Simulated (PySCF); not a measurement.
(3S)-3-methyloxolane (C₅H₁₀O), SMILES C1OC[C@@H](C)C1. Atoms are numbered in the order given.

```xyz
16

C     -2.0795     0.6476     0.1803
C     -0.6328     0.4680    -0.2492
C      0.4179     0.7486     0.8304
C      1.6468     0.0485     0.2585
O      1.1567    -1.0599    -0.4924
C     -0.2529    -0.9655    -0.6281
H     -2.2895     1.6927     0.4575
H     -2.7770     0.3725    -0.6274
H     -2.3105     0.0148     1.0539
H     -0.4215     1.1228    -1.1167
H      0.1049     0.2759     1.7792
H      0.5778     1.8214     1.0222
H      2.3415    -0.3166     1.0348
H      2.2158     0.7270    -0.4090
H     -0.5354    -1.2308    -1.6618
H     -0.7570    -1.6842     0.0546
```
Charge 0, spin multiplicity 1.

Geometry optimised at r2SCAN-D4/def2-SVP. One conformer was computed; it need not be the lowest.

Two levels are set side by side: PBE/pcSseg-1 (PySCF) and KT2/pcSseg-1 (PySCF). GIAO shifts against H2O (¹⁷O), TMS (¹H), TMS (¹³C) at the same level; non-relativistic, no solvent, atoms listed together averaged. Differences are taken from unrounded values.

| quantity | KT2 |
|---|---|
| δ(¹³C) of C1 (ppm) | 18.7 |
| δ(¹³C) of C2 (ppm) | 41.4 |
| δ(¹³C) of C3 (ppm) | 41.3 |
| δ(¹³C) of C4 (ppm) | 74.6 |
| δ(¹⁷O) of O5 (ppm) | 61.0 |
| δ(¹³C) of C6 (ppm) | 80.7 |
| δ(¹H) of H10 (ppm) | 2.31 |

Q: What does PBE give, and how far is it from KT2? (The exact figures need the calculation; the answer reports its results.)

A: 
```json
[
 {"quantity": "δ(¹³C) of C1 (ppm)", "PBE": "19.2", "PBE minus KT2": "0.5"},
 {"quantity": "δ(¹³C) of C2 (ppm)", "PBE": "42.1", "PBE minus KT2": "0.8"},
 {"quantity": "δ(¹³C) of C3 (ppm)", "PBE": "42.4", "PBE minus KT2": "1.1"},
 {"quantity": "δ(¹³C) of C4 (ppm)", "PBE": "76.9", "PBE minus KT2": "2.2"},
 {"quantity": "δ(¹⁷O) of O5 (ppm)", "PBE": "64.1", "PBE minus KT2": "3.1"},
 {"quantity": "δ(¹³C) of C6 (ppm)", "PBE": "83.4", "PBE minus KT2": "2.7"},
 {"quantity": "δ(¹H) of H10 (ppm)", "PBE": "2.36", "PBE minus KT2": "0.06"}
]
```

Rough cost on one machine, each run with all the roots and properties that it gave: KT2 against PBE within a factor of 2.
